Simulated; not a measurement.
Ni4+, configuration [Ar] 3d6. All-electron calculation, non-relativistic Kohn-Sham, r2SCAN, spin-polarised, spherical densities, point nucleus; open shells are filled with parallel spins first; meta-GGA in the generalised Kohn-Sham scheme. Program: a radial shooting solver on a logarithmic mesh with Libxc functionals.

Unscreened Slater integrals over Kohn-Sham orbitals (cm^-1). They are taken over the spin-up orbitals. Empty in this configuration: 4s.

F0(3d,3d): 243780
F2(3d,3d): 116120
F4(3d,3d): 72924
F0(3d,3p): 251320
F2(3d,3p): 121090
G1(3d,3p): 148410
G3(3d,3p): 91326
F0(3d,3s): 254840
G2(3d,3s): 113290
F0(3d,4s): 125930
G2(3d,4s): 13610
F0(3p,3p): 261340
F2(3p,3p): 131500
F0(3p,3s): 264940
G1(3p,3s): 175880
F0(3p,4s): 127290
G1(3p,4s): 10014
F0(3s,3s): 268900
F0(3s,4s): 127720
G0(3s,4s): 7342.2
F0(4s,4s): 100520

Derived for the open shells (J is the average intra-shell exchange parameter used in DFT+U). 3d: Racah B = F2/49 - 5 F4/441 = 1543 cm^-1, C = 35 F4/441 = 5788 cm^-1, C/B = 3.75, F4/F2 = 0.628, J = (F2 + F4)/14 = 13500 cm^-1.

The calculation behind this took 0.11 s of wall time on one thread (processor not recorded).
